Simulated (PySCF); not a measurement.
# `CSc1ccnnn1`, C₄H₅N₃S

Molfile (atoms numbered from 1):
```
C4H5N3S
     RDKit          3D

 13 13  0  0  0  0  0  0  0  0999 V2000
   -2.5194   -0.1920    0.4263 C   0  0  0  0  0  0  0  0  0  0  0  0
   -1.4899   -0.0857   -1.0619 S   0  0  0  0  0  0  0  0  0  0  0  0
    0.0799    0.1025   -0.3398 C   0  0  0  0  0  0  0  0  0  0  0  0
    1.2333    0.2278   -1.1264 C   0  0  0  0  0  0  0  0  0  0  0  0
    2.4047    0.3692   -0.4116 C   0  0  0  0  0  0  0  0  0  0  0  0
    2.4080    0.3830    0.9228 N   0  0  0  0  0  0  0  0  0  0  0  0
    1.3060    0.2628    1.5695 N   0  0  0  0  0  0  0  0  0  0  0  0
    0.1625    0.1252    0.9915 N   0  0  0  0  0  0  0  0  0  0  0  0
   -3.5424   -0.3133    0.0856 H   0  0  0  0  0  0  0  0  0  0  0  0
   -2.4064    0.7213    1.0007 H   0  0  0  0  0  0  0  0  0  0  0  0
   -2.2013   -1.0451    1.0161 H   0  0  0  0  0  0  0  0  0  0  0  0
    1.1910    0.2123   -2.2031 H   0  0  0  0  0  0  0  0  0  0  0  0
    3.3695    0.4752   -0.8875 H   0  0  0  0  0  0  0  0  0  0  0  0
  1  2  1  0
  2  3  1  0
  3  4  1  0
  4  5  2  0
  5  6  1  0
  6  7  2  0
  7  8  1  0
  8  3  2  0
  1  9  1  0
  1 10  1  0
  1 11  1  0
  4 12  1  0
  5 13  1  0
M  END
```

Theory: GIAO PBE/pcSseg-1 magnetisability, rotational g tensor and spin-rotation constants, non-relativistic, gas phase in PySCF 2.14.0. Geometry: GFN2-xTB.

Problem. Give the nuclear spin-rotation constants along the inertial axes (H = +C I·J) beside the isotropic shieldings.

Solution. Rotational constants 4.4995, 1.2800, 1.0028 GHz. A star marks the isotopologue with that one atom substituted, in its own axes.
```tsv
atom	isotope	Caa (kHz)	Cbb (kHz)	Ccc (kHz)	mean (kHz)	σ (ppm)
N6	14N	1.282	0.392	0.026	0.567	-142.1
N7	14N	2.088	0.321	0.055	0.821	-258.3
N8	14N	1.494	0.324	0.032	0.616	-141.2
H9	1H	0.162	-0.142	-0.119	-0.033	29.5
H10	1H	-0.349	-0.096	-0.019	-0.155	28.5
H11	1H	-0.349	-0.097	-0.019	-0.155	28.5
H12	1H	-0.469	0.133	-0.112	-0.149	24.7
H13	1H	0.063	0.002	-0.098	-0.011	23.2
C1	13C*	0.741	0.178	0.144	0.354	162.6
S2	33S*	0.860	0.456	0.313	0.543	433.7
C3	13C*	2.247	0.599	0.160	1.002	14.9
C4	13C*	1.410	0.598	0.117	0.708	64.5
C5	13C*	1.706	0.615	0.147	0.823	39.7
```
For the geometry as given, no vibrational averaging.

Problem. How do the rotational constants and the g tensor change when H9, H10, H11, H12, H13 are replaced by deuterium?

Solution. Constants 3.9842, 1.1787, 0.9202 GHz; g -0.1016, -0.0260, 0.0013, against -0.1126, -0.0288, 0.0015 before.

The PySCF run behind this (13 atoms in its input) took 42 s of wall time on one thread of Arm Neoverse V1, with a peak memory of 0.61 GiB. The host was shared with other jobs.
